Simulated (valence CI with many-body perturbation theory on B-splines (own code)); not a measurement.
# Energy levels of Rn LXXXII

Level of theory: configuration interaction combined with many-body perturbation theory (CI+MBPT): three valence electrons over a frozen Dirac-Fock core [He], radial functions for each j: 11 s, 11 p, 10 d, 8 f, 5 g, 2 h, with the one-electron correlation potential Σ1 (screened to all orders), the two-electron term Σ2, the three-electron term Σ3, Breit, model QED; selected single and double excitations, second order for the rest, scaled by the run's own slope (own B-spline code, finite nucleus).

The last digits are not significant, and no measured levels were compared; by estimate large intervals hold to a few tenths of a per cent, small ones and those within an open d or f shell to about a per cent.

Levels 46 to 90 of 210, with energies above the lowest level, (2s^2 2p1/2) J=1/2. "Leading %" is the weight of the configuration and term that name the level; weights of strongly mixed levels are sums over their largest components and can fall short. In the jj column 3d3/2^4 stands for four electrons in 3d with j = 3/2. Lifetimes count E1, E2, E3, M1 and M2 decay at the calculated energies, and are blank where another channel may lead or the interval is too uncertain; long ones can be off by a factor of two.

```tsv
No.	Configuration	Term	J	E (eV)	Leading %	g	Lifetime	Second component	Leading jj
46	2s.2p.3s	2P°	1/2	18561	90	0.822	1.19 fs	10 % 2s.2p.3s 4P°	2s 2p3/2 3s (100 %)
47	2s.2p.3p	2D	5/2	18566	44	1.286	1.07 fs	38 % 2s.2p.3p 4D	2s 2p3/2 3p1/2 (100 %)
48	2s.2p.3p	4P	3/2	18566	45	1.605	2.74 fs	27 % 2s.2p.3p 4S	2s 2p3/2 3p1/2 (100 %)
49	2s.2p.3s	2P°	3/2	18571	82	1.364	2.34 fs	18 % 2s.2p.3s 4P°	2s 2p3/2 3s (100 %)
50	2s.2p.3p	2P	1/2	18675	46	1.261	1.01 fs	22 % 2s.2p.3p 2S	2s 2p3/2 3p1/2 (99 %)
51	2s.2p.3p	2D	3/2	18676	61	0.956	1.54 fs	20 % 2s.2p.3p 2P	2s 2p3/2 3p1/2 (99 %)
52	2p2.3s	4P	3/2	18814	88	1.637	2.76 fs	10 % 2p2.3s 2P	2p1/2 2p3/2 3s (99 %)
53	2p2.3s	2P	1/2	18827	66	1.279	1.35 fs	33 % 2p2.3s 4P	2p1/2 2p3/2 3s (99 %)
54	2p2.3s	2D	5/2	18831	65	1.287	2.50 fs	34 % 2p2.3s 4P	2p1/2 2p3/2 3s (100 %)
55	2p2.3s	2D	3/2	18842	64	0.932	1.42 fs	34 % 2p2.3s 2P	2p1/2 2p3/2 3s (100 %)
56	2p2.3p	4P°	1/2	18897	49	1.722	638 as	28 % 2p2.3p 4D°	2p1/2 2p3/2 3p1/2 (100 %)
57	2p2.3p	4D°	3/2	18903	54	1.108	636 as	23 % 2p2.3p 2D°	2p1/2 2p3/2 3p1/2 (100 %)
58	2p2.3p	2F°	5/2	18915	51	1.021	637 as	30 % 2p2.3p 2D°	2p1/2 2p3/2 3p1/2 (100 %)
59	2p2.3p	2P°	3/2	18978	44	1.284	675 as	24 % 2p2.3p 2D°	2p1/2 2p3/2 3p1/2 (99 %)
60	2s.2p.3p	4D	7/2	19409	100	1.388	66.3 fs		2s 2p3/2 3p3/2 (100 %)
61	2s.2p.3p	2P	3/2	19423	55	1.461	1.50 fs	32 % 2s.2p.3p 4S	2s 2p3/2 3p3/2 (100 %)
62	2s.2p.3p	4P	5/2	19447	53	1.376	1.63 fs	42 % 2s.2p.3p 2D	2s 2p3/2 3p3/2 (100 %)
63	2s.2p.3p	2S	1/2	19453	47	1.324	896 as	39 % 2s.2p.3p 2P	2s 2p3/2 3p3/2 (100 %)
64	2s.2p.3d	4D°	5/2	19496	44	1.201	303 as	22 % 2s.2p.3d 2D°	2s 2p3/2 3d3/2 (100 %)
65	2s.2p.3d	4D°	3/2	19503	43	1.294	278 as	39 % 2s.2p.3d 4P°	2s 2p3/2 3d3/2 (100 %)
66	2s.2p.3d	2F°	7/2	19505	45	1.175	324 as	44 % 2s.2p.3d 4F°	2s 2p3/2 3d3/2 (99 %)
67	2s.2p.3d	4P°	1/2	19511	82	2.108	310 as	16 % 2s.2p.3d 4D°	2s 2p3/2 3d3/2 (100 %)
68	2s.2p.3p	2D	5/2	19530	71	1.247	1.83 fs	16 % 2s.2p.3p 4D	2s 2p3/2 3p3/2 (100 %)
69	2s.2p.3p	2P	3/2	19554	57	1.215	2.01 fs	29 % 2s.2p.3p 2D	2s 2p3/2 3p3/2 (100 %)
70	2s.2p.3p	2S	1/2	19559	59	1.712	12.6 fs	20 % 2s.2p.3p 2P	2s 2p3/2 3p3/2 (100 %)
71	2s.2p.3d	2D°	3/2	19607	62	0.892	289 as	13 % 2s.2p.3d 4F°	2s 2p3/2 3d3/2 (98 %)
72	2s.2p.3d	2F°	5/2	19612	68	0.914	315 as	15 % 2s.2p.3d 4F°	2s 2p3/2 3d3/2 (100 %)
73	2s.2p.3d	2P°	1/2	19624	72	0.595	271 as	23 % 2s.2p.3d 4D°	2s 2p3/2 3d3/2 (99 %)
74	2s.2p.3d	4F°	9/2	19694	100	1.298	1.29 ps		2s 2p3/2 3d5/2 (100 %)
75	2s.2p.3d	2D°	5/2	19723	41	1.295	378 as	33 % 2s.2p.3d 4P°	2s 2p3/2 3d5/2 (98 %)
76	2s.2p.3d	4D°	7/2	19730	51	1.264	256 as	39 % 2s.2p.3d 2F°	2s 2p3/2 3d5/2 (96 %)
77	2s.2p.3d	2D°	3/2	19739	36	1.158	403 as	34 % 2s.2p.3d 2P°	2s 2p3/2 3d5/2 (89 %)
78	2s.2p.3d	2P°	1/2	19759	64	0.946	387 as	7 % 2p2.3p 2P°	2s 2p3/2 3d5/2 (76 %)
79	2p2.3p	4D°	5/2	19772	50	1.396	1.23 fs	35 % 2p2.3p 4P°	2p1/2 2p3/2 3p3/2 (98 %)
80	2p2.3p	4P°	1/2	19783	23	1.396	723 as	21 % 2p2.3p 2S°	2p1/2 2p3/2 3p3/2 (77 %)
81	2p2.3p	2F°	7/2	19785	58	1.205	926 as	30 % 2p2.3p 4D°	2p1/2 2p3/2 3p3/2 (88 %)
82	2p2.3p	2D°	3/2	19787	48	1.098	1.00 fs	17 % 2p2.3p 2P°	2p1/2 2p3/2 3p3/2 (92 %)
83	2p2.3p	4S°	3/2	19815	34	1.416	1.18 fs	28 % 2p2.3p 2D°	2p1/2 2p3/2 3p3/2 (100 %)
84	2p2.3p	2D°	5/2	19821	55	1.165	736 as	12 % 2s.2p.3d 2D°	2p1/2 2p3/2 3p3/2 (81 %)
85	2s.2p.3d	2F°	7/2	19824	65	1.164	1.22 fs	14 % 2s.2p.3d 4F°	2s 2p3/2 3d5/2 (90 %)
86	2p2.3d	4F	5/2	19844	52	0.941	2.30 fs	39 % 2p2.3d 2F	2p1/2 2p3/2 3d3/2 (100 %)
87	2s.2p.3d	2P°	3/2	19844	70	1.249	336 as	9 % 2s.2p.3d 4D°	2s 2p3/2 3d5/2 (99 %)
88	2p2.3d	4F	3/2	19844	43	0.912	895 as	25 % 2p2.3d 2P	2p1/2 2p3/2 3d3/2 (100 %)
89	2s.2p.3d	2D°	5/2	19845	49	1.134	263 as	15 % 2s.2p.3d 2F°	2s 2p3/2 3d5/2 (81 %)
90	2p2.3d	4D	1/2	19853	78	0.262	1.53 fs	15 % 2p2.3d 2P	2p1/2 2p3/2 3d3/2 (100 %)
```

The run behind this took 95 s on one thread of Arm Neoverse V1. The host was shared, so the time is rough.
